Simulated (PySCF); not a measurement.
## Unknowns

PySCF 2.14 calculation with shielding tensors at PBE0/pcSseg-1 (GIAO) and coordinates at the GFN2-xTB level; one conformer, non-relativistic Hamiltonian, rapidly exchanging positions averaged, isolated molecule.

Referencing at the same level of theory: ¹H (σ = 31.72 ppm), ¹³C (σ = 186.93 ppm) vs TMS. Where no couplings were computed, multiplicities follow the n + 1 count of equivalent neighbours, and m marks all less simple cases (inequivalent or close neighbours, rings, F or P nearby). Shifts are as computed. Against solution values, carbons near 30 ppm lie about +3 ppm off and those near 130 ppm about +5 ppm; carbons on Cl a further +6 ppm. Of 1211 compounds with measured shifts, 218 miss one by over three times the rms of a fit or turn the order of signals round; such compounds aren't used in these exercises. Carbons bonded to Cl come out too deshielded.

(1) C6H9N3. ¹H NMR (600 MHz, computed): δ 7.10 (s, 1H), 4.17 (s, 3H), 1.70 (m, 1H), 1.22 (m, 2H), 0.74 (m, 2H). ¹³C{¹H} NMR (computed): δ 147.9 (C), 130.1 (CH), 34.8 (CH3), 14.9 (CH2), 8.3 (CH). Identify the compound.

(2) C6H5ClO3. ¹H NMR (300 MHz, computed): δ 7.26 (d, 1H), 6.27 (d, 1H), 4.53 (s, 3H). ¹³C{¹H} NMR (computed): δ 161.4 (C), 148.8 (CH), 148.5 (C), 140.1 (C), 116.2 (CH), 61.4 (CH3). Give a structure.

## Answers

(1) SMILES Cn1nncc1C1CC1. Rings plus π bonds: 4 (2 rings in the answer). 5 carbon signals for 6 carbons: some carbons are equivalent by symmetry or fast rotation. Carbon types of the structure: 1 × C, 2 × CH, 2 × CH2, 1 × CH3, which accounts for all hydrogens. δC 147.9: substituted aromatic carbon next to a ring nitrogen. δC 130.1: aromatic CH next to a ring nitrogen. δC 34.8: methyl carbon bonded to N; deshielded by the electronegative neighbour. δC 14.9, 8.3: three-membered-ring carbon; carbons of three-membered rings are unusually shielded.

The shifts were computed for this structure.

(2) SMILES COc1c(Cl)ccoc1=O. The formula gives 4 degrees of unsaturation (1 ring in the answer). 6 carbon signals for 6 carbons: no two carbons are equivalent. Carbon types of the structure: 3 × C, 2 × CH, 1 × CH3, which accounts for all hydrogens. δC 161.4: ring carbonyl carbon. δC 148.8, 116.2: unsaturated ring CH. δC 148.5, 140.1: unsaturated ring carbon. δC 61.4: methyl carbon bonded to O; pulled downfield by the heteroatom.

This is the structure that produced the data.

Of two timed runs behind this (PBE0/pcSseg-1 NMR shielding; inputs of 15 to 18 atoms), the shorter needed 28 s of wall time and the longer 38 s, on one thread of Arm Neoverse V2 (where recorded). Some hosts were shared, so the times are rough.
